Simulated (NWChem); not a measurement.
System: C₃H₄O₃; SMILES O=CC1OCO1

Parts of the log:

```
             Northwest Computational Chemistry Package (NWChem) 7.3.0
             --------------------------------------------------------

                             Geometry "geometry" -> ""
                             -------------------------

 Output coordinates in angstroms (scale by  1.889725989 to convert to a.u.)

  No.       Tag          Charge          X              Y              Z
 ---- ---------------- ---------- -------------- -------------- --------------
    1 O                    8.0000    -0.00077000    -2.41214900    -0.07255400
    2 C                    6.0000     0.00111800    -1.30544600     0.38446100
    3 C                    6.0000     0.00047200    -0.04424100    -0.47116500
    4 O                    8.0000    -1.02379100     0.84996900    -0.09267900
    5 C                    6.0000    -0.00043200     1.75842200     0.26018300
    6 O                    8.0000     1.02380900     0.85118600    -0.09323700
    7 H                    1.0000     0.00325700    -1.09957000     1.48602200
    8 H                    1.0000     0.00030200    -0.31484800    -1.54574400
    9 H                    1.0000    -0.00115300     2.67689500    -0.35907800
   10 H                    1.0000    -0.00028600     2.02531900     1.33450100

 Effective nuclear repulsion energy (a.u.)     237.7103607962

                                 NWChem DFT Module
                                 -----------------

 Summary of "ao basis" -> "ao basis" (spherical)
 ------------------------------------------------------------------------------
       Tag                 Description            Shells   Functions and Types
 ---------------- ------------------------------  ------  ---------------------
 O                          def2-svp                 6       14   3s2p1d
 C                          def2-svp                 6       14   3s2p1d
 H                          def2-svp                 3        5   2s1p

 in cosmo_initialize ...
 calling solv_data for solv:ethanol

 solvent parameters
 solvname_short: ethanol
 solvname_long:  ethanol
 dielec:       24.8520
 dielecinf:     1.8526
 nonaqueous SMD model solvent descriptors
 dielec:       24.8520
 sola:          0.3700
 solb:          0.4800
 solc:          0.0000
 solg:         31.6200
 solh:          0.0000
 soln:          1.3611

          ---------------
          -cosmo- solvent
          ---------------
 Cosmo: York-Karplus, doi: 10.1021/jp992097l
 dielectric constant -eps-     =  24.85
 screen = (eps-1)/(eps    )    =   0.95976
 surface charge correction     = lagrangian

   van der Waals surface
 --------------------------

[...]

                                COSMO-SMD solvation results
                                ---------------------------

             internal energy in gas <Psi(g)|H|Psi(g)> =      -341.922734517663
         internal energy in solvent <Psi(s)|H|Psi(s)> =      -341.920686734990
                               delta internal energy  =         0.002047782673 (    1.29 kcal/mol)
   total free energy in solvent <Psi(s)|H+V/2|Psi(s)> =      -341.937166939000
 polarization energy contribution <Psi(s)|V/2|Psi(s)> =        -0.016480204010 (  -10.34 kcal/mol)
    total free energy in solvent including G(SMD-CDS) =      -341.931923193484
                       G(SMD-CDS) energy contribution =         0.005243745516 (    3.29 kcal/mol)
     1 M fixed-concentration free energy of solvation =        -0.009188675821 (   -5.77 kcal/mol)

                       DFT Final Molecular Orbital Analysis
                       ------------------------------------

 Vector   21  Occ=2.000000D+00  E=-4.157292D-01
              MO Center= -1.4D-04,  7.6D-01, -1.2D-01, r^2= 1.9D+00
   Bfn.  Coefficient  Atom+Function         Bfn.  Coefficient  Atom+Function
  ----- ------------  ---------------      ----- ------------  ---------------
    48      0.410128   4 O  pz               76     -0.410117   6 O  pz
    51      0.316041   4 O  pz               79     -0.316036   6 O  pz
    47     -0.168750   4 O  py               75      0.168857   6 O  py
    50     -0.140760   4 O  py               78      0.140839   6 O  py
     4      0.105527   1 O  px               46      0.100000   4 O  px

 Vector   22  Occ=2.000000D+00  E=-3.763180D-01
              MO Center=  2.0D-04, -6.8D-01,  1.4D-01, r^2= 4.3D+00
   Bfn.  Coefficient  Atom+Function         Bfn.  Coefficient  Atom+Function
  ----- ------------  ---------------      ----- ------------  ---------------
     6      0.427114   1 O  pz                9      0.307909   1 O  pz
    31      0.251128   3 C  s                48      0.220295   4 O  pz
    76      0.220538   6 O  pz               85     -0.200864   7 H  s
   100     -0.188137  10 H  s                17     -0.183514   2 C  s
    33     -0.178302   3 C  py               62     -0.178601   5 C  pz

 Vector   23  Occ=2.000000D+00  E=-3.184423D-01
              MO Center=  2.3D-05, -4.7D-03, -1.3D-02, r^2= 3.8D+00
   Bfn.  Coefficient  Atom+Function         Bfn.  Coefficient  Atom+Function
  ----- ------------  ---------------      ----- ------------  ---------------
    48     -0.267297   4 O  pz               76     -0.267217   6 O  pz
     6      0.264475   1 O  pz                9      0.208156   1 O  pz
    51     -0.205126   4 O  pz               79     -0.205046   6 O  pz
    31      0.190128   3 C  s                95     -0.190589   9 H  s
    34      0.186110   3 C  pz               90     -0.184938   8 H  s

 Vector   24  Occ=0.000000D+00  E=-9.933138D-03
              MO Center=  4.4D-04, -1.2D+00,  1.6D-01, r^2= 2.4D+00
   Bfn.  Coefficient  Atom+Function         Bfn.  Coefficient  Atom+Function
  ----- ------------  ---------------      ----- ------------  ---------------
    21      0.465747   2 C  px               18      0.450998   2 C  px
     7     -0.429956   1 O  px                4     -0.391965   1 O  px
    45      0.278664   4 O  s                73     -0.277782   6 O  s
    35      0.240420   3 C  px               63      0.201414   5 C  px
    32      0.141310   3 C  px               60      0.123597   5 C  px

 Vector   25  Occ=0.000000D+00  E= 1.237228D-01
              MO Center=  8.2D-04,  1.7D+00,  7.9D-01, r^2= 5.6D+00
   Bfn.  Coefficient  Atom+Function         Bfn.  Coefficient  Atom+Function
  ----- ------------  ---------------      ----- ------------  ---------------
    59      1.614101   5 C  s               101     -1.393427  10 H  s
    96     -1.172969   9 H  s                86     -0.843679   7 H  s
    64      0.672004   5 C  py               17      0.524022   2 C  s
    91     -0.496774   8 H  s                23      0.482981   2 C  pz
    65      0.347171   5 C  pz               36     -0.332082   3 C  py

 Vector   26  Occ=0.000000D+00  E= 1.312196D-01
              MO Center= -4.7D-06,  8.5D-01,  8.8D-02, r^2= 3.8D+00
   Bfn.  Coefficient  Atom+Function         Bfn.  Coefficient  Atom+Function
  ----- ------------  ---------------      ----- ------------  ---------------
    63      0.872342   5 C  px               45      0.821256   4 O  s
    73     -0.821867   6 O  s                35      0.681910   3 C  px
    21     -0.429450   2 C  px               60      0.356403   5 C  px
    32      0.303045   3 C  px               18     -0.260817   2 C  px
    49      0.215767   4 O  px               77      0.216250   6 O  px

     Multipole analysis of the density
     ---------------------------------

     L   x y z        total         alpha         beta         nuclear
     -   - - -        -----         -----         ----         -------
     0   0 0 0     -0.000000    -23.000000    -23.000000     46.000000

     1   1 0 0      0.001592     -0.002088     -0.002088      0.005767
     1   0 1 0      1.207628      0.554441      0.554441      0.098746
     1   0 0 1      0.406047      0.308078      0.308078     -0.210109

     2   2 0 0    -28.665569    -44.277390    -44.277390     59.889212
     2   1 1 0     -0.010232     -0.012556     -0.012556      0.014880
     2   1 0 1      0.001716     -0.000640     -0.000640      0.002996
     2   0 2 0    -27.493340   -191.386507   -191.386507    355.279674
     2   0 1 1      0.113827     -0.993056     -0.993056      2.099939
     2   0 0 2    -22.719762    -27.988185    -27.988185     33.256609
```

Level: M06-2X/def2-SVP, SMD on the gas-phase geometry. The geometry was optimised at PBE0/def2-SVP. Solvent: ethanol.

Q: Write an input that gives this output.

A: One answer among several that fit: the input that was run:
```
start job
memory heap 200 mb stack 900 mb global 1100 mb
geometry units angstroms noautosym nocenter noautoz
  O     -0.000770    -2.412149    -0.072554
  C      0.001118    -1.305446     0.384461
  C      0.000472    -0.044241    -0.471165
  O     -1.023791     0.849969    -0.092679
  C     -0.000432     1.758422     0.260183
  O      1.023809     0.851186    -0.093237
  H      0.003257    -1.099570     1.486022
  H      0.000302    -0.314848    -1.545744
  H     -0.001153     2.676895    -0.359078
  H     -0.000286     2.025319     1.334501
end
basis spherical
  O library def2-svp
  C library def2-svp
  H library def2-svp
end
dft
  xc m06-2x
  iterations 150
end
cosmo
  do_cosmo_smd true
  solvent ethanol
end
task dft energy
```
